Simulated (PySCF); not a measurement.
Here is a job for PySCF.
```python
from pyscf import gto, scf, solvent

mol = gto.Mole()
mol.atom = '''
    C     1.438824   -0.281611    0.811738
    Se    0.012080    0.131380   -0.455689
    C    -1.480638   -0.173158    0.765615
    H     1.327818   -1.307959    1.153658
    H     2.385422   -0.162351    0.292673
    H     1.383752    0.408835    1.650113
    H    -1.456910   -1.204510    1.109664
    H    -2.398935    0.015381    0.217087
    H    -1.400977    0.512284    1.606118
'''
mol.basis = '6-31g*'
mol.charge = 0
mol.spin = 0
mol.verbose = 4
mol.build()

mf = scf.RHF(mol)
mf = mf.PCM()
mf.with_solvent.method = 'IEF-PCM'
mf.with_solvent.eps = 32.613
mf.kernel()
```

Problem. What does this run give for the HOMO-LUMO gap, HOMO energy, nuclear repulsion energy, number of basis functions, total energy, Mulliken (on the basis functions themselves) charges in atom order?

Solution. 
| Property | Value |
|---|---|
| HOMO-LUMO gap | 13.01 eV |
| HOMO energy | -8.69 eV |
| nuclear repulsion energy | 186.3437 Eh |
| number of basis functions | 72 |
| total energy | -2478.7622 Eh |
| Mulliken (on the basis functions themselves) charges in atom order | C1 -0.62, Se2 -0.01, C3 -0.62, H4 0.21, H5 0.21, H6 0.21, H7 0.21, H8 0.21, H9 0.21 |
